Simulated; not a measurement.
The numbers below are computed, except where a source is named.
Neutral californium, 98 electrons, occupied as [Rn] 5f10 7s2 (the NIST ground configuration).

Level of theory: Dirac Kohn-Sham, LDA (Slater exchange, Perdew-Wang correlation), spin-unpolarised, spherical densities, point nucleus; open shells fill j = l - 1/2 first (a radial shooting solver on a logarithmic mesh with Libxc functionals).

Energy parts (eV):
total: -900507.34
kinetic: 1149908.91
electron-nucleus: -2369032.15
Hartree: 332860.74
exchange-correlation: -14244.85

Orbitals (lengths in bohr, moments of r in powers of bohr; r(90%) holds 90 % of the orbital's charge):
orbital	occ.	eigenvalue (eV)	<r^2>	r(90%)
1s1/2	2	-135355.0	0.0002173	0.0231
2s1/2	2	-25903.86	0.003168	0.0813
2p1/2	2	-25021.60	0.002152	0.0700
2p3/2	4	-19753.75	0.003311	0.0848
3s1/2	2	-6666.532	0.02057	0.198
3p1/2	2	-6266.860	0.01836	0.190
3p3/2	4	-5032.912	0.02442	0.217
3d3/2	4	-4418.545	0.01816	0.194
3d5/2	6	-4178.045	0.01975	0.201
4s1/2	2	-1757.553	0.09419	0.413
4p1/2	2	-1574.625	0.09322	0.415
4p3/2	4	-1242.496	0.1194	0.468
4d3/2	4	-957.2173	0.1168	0.471
4d5/2	6	-897.7034	0.1248	0.486
4f5/2	6	-521.4614	0.1143	0.482
4f7/2	8	-505.1477	0.1180	0.490
5s1/2	2	-400.1983	0.3883	0.831
5p1/2	2	-325.8076	0.4160	0.865
5p3/2	4	-240.8744	0.5343	0.981
5d3/2	4	-133.0810	0.6532	1.10
5d5/2	6	-120.4975	0.7028	1.14
5f5/2	6	-4.8259	1.781	1.93
5f7/2	4	-3.2195	1.994	2.05
6s1/2	2	-56.1103	1.905	1.86
6p1/2	2	-34.3231	2.409	2.12
6p3/2	4	-21.3617	3.462	2.56
7s1/2	2	-4.1833	17.22	5.77

The highest occupied level is 5f7/2 at -3.219 eV. The density falls to 0.001 e/bohr^3 at r = 5.06 bohr. For comparison, the ionisation energy in NIST's Atomic Spectra Database is 6.282 eV (measured). In exact Kohn-Sham theory the highest level is minus the ionisation energy, but local and semilocal functionals leave it too shallow, through self-interaction and a potential that decays too fast; potentials with the right tail come closer. Summed over all electrons, <r^2> = 90.23 bohr^2, which gives a Langevin (diamagnetic) susceptibility term of -71.5 x 10^-6 cm^3/mol.

Beside tabulated values, note that spin-unpolarised runs miss the spin-polarisation part of the exchange energy of open shells.

Run time: the run behind this took 0.21 s (wall time) on one thread (processor not recorded).
